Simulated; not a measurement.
A made-up structure of C$_{2}$H$_{3}$AlN (charge -1), closed shell:

```xyz
7
angstrom
N 0.7829 -2.4351 1.0922
C 0.7028 -1.3153 0.7641
C 0.5928 0.0134 0.3654
Al -0.7520 0.7694 -0.6590
H 1.4097 0.6450 0.7165
H -0.7123 2.3444 -1.0253
H 1.2446 -3.3246 1.2820
```

It is relaxed with PBE-D4/def2-SVPD and then PBE0-D4/def2-TZVPD. Atoms count as bonded within 1.22 times the sum of their covalent radii (H–H: 0.88 Å). The end point is not checked to be a true minimum.

(1) Does its bonding change? (A judgement: the text doesn't fix the answer.)

Results:

(1) Computed: No: no bond forms or breaks.

Where it ends: The first stage lowers the energy by 1.47 eV in 15 steps. It ends as C₂H₃AlN ([NH][C][CH][AlH]), total charge -1:
N1  (0.736, -2.361, 1.385)
C2  (0.751, -1.212, 0.920)
C3  (0.616, -0.007, 0.471)
Al4  (-0.989, 0.515, -0.733)
H5  (1.396, 0.722, 0.669)
H6  (-0.396, 2.095, -0.948)
H7  (1.155, -3.055, 0.771)
(Å)

Labels in which every atom is bracketed show which atoms are joined, not bond orders.

For scale, one of the runs: PBE0-D4/def2-TZVPD relaxation, 181 basis functions, launched by `dft run in.yaml --threads 2 --pin off --events-out ev --progress --plain --max-ram 4352MiB`. The run took about 41 s on 2 CPU threads of an Arm Neoverse V1 (shared host).
